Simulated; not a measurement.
Input:

Input:
```yaml
crystal:
  periodic: [false, false, false]
  atoms:
    - {symbol: C, position_ang: [1.56468590, 0.21992831, -0.13039328]}
    - {symbol: C, position_ang: [0.23467624, 0.15392732, 0.03545823]}
    - {symbol: C, position_ang: [-0.93505335, 0.64432494, 0.52242736]}
    - {symbol: C, position_ang: [-1.01802596, -0.61469941, -0.25059220]}
    - {symbol: H, position_ang: [2.09750235, -0.53349422, -0.68421463]}
    - {symbol: H, position_ang: [2.13605176, 1.03105777, 0.28711929]}
    - {symbol: H, position_ang: [-1.48414436, 1.37311057, 1.06193514]}
    - {symbol: H, position_ang: [-1.20459381, -1.55165412, 0.26725557]}
    - {symbol: H, position_ang: [-1.43988512, -0.60345257, -1.25206387]}
basis:
  gaussian:
    orbitals: def2-TZVP
hamiltonian:
  xc: b3lyp
  dispersion: d3bj
magnetization: {spin_polarized: true, initial_magnetization: 1}
relax: {f_tol: 0.002, max_steps: 150}
```

Which total energy does the run end on?

-155.37124 Eh (B3LYP-D3(BJ)/def2-TZVP). The basis has 154 functions.

It need not be the lowest isomer of its formula.
